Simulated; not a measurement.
Single points on SiC3⁺.

```yaml
crystal:
  periodic: [false, false, false]
  atoms:
    - {symbol: Si, position_ang: [-0.107626, -1.570486, -0.163316]}
    - {symbol: C, position_ang: [0.444723, 0.022759, 0.606140]}
    - {symbol: C, position_ang: [-0.428865, 0.206230, -0.582449]}
    - {symbol: C, position_ang: [0.091768, 1.341497, 0.139625]}
basis:
  gaussian: {orbitals: def2-TZVP, initial_orbitals: start.molden}
total_charge: 1
magnetization: {spin_polarized: true, initial_magnetization: 1}
hamiltonian: {xc: pbe0, dispersion: d4}
scf: {omitted_lower_state_checks: [starts]}
output: {orbitals: {seedname: orbitals}}
```

The file start.molden holds the orbitals of an earlier run on this structure, at another level or in another basis.

```sh
$ dft run in.yaml --threads 4 --pin off --events-out ev --progress --plain --max-ram 3916MiB
```

Output, abridged:

```
Functional definition: PBE0
808 factors; their error is unknown
mean field evaluation 1: about -10964.2517 eV, gradient 7.2e1 eV
mean field evaluation 2: about -10966.4043 eV, gradient 2.1e0 eV
mean field evaluation 4: about -10966.4688 eV, gradient 2.5e-1 eV
mean field evaluation 8: about -10966.4690 eV, gradient 2.1e-5 eV
mean field -10966.46902362 eV, -403.0103032783 hartree, gradient 2.1e-5 eV, S^2 0.759102; 0 other end points of the search recorded, 0 dependent functions left out
reference -10966.46904921 eV, -403.0103042188 hartree; 16, 15 occupied and 114, 115 virtual orbitals, 808 factors
Total energy: -10966.54565187 eV, -403.0131193144 hartree
Checks for a lower state left out: starts
```

Hardware: 4 threads of Arm Neoverse V2 on a shared host. Wall time 1.3 s.

Geometry: PBE-D4/def2-TZVP, that of the neutral singlet.

The structure comes from a short search, and lower isomers may exist.
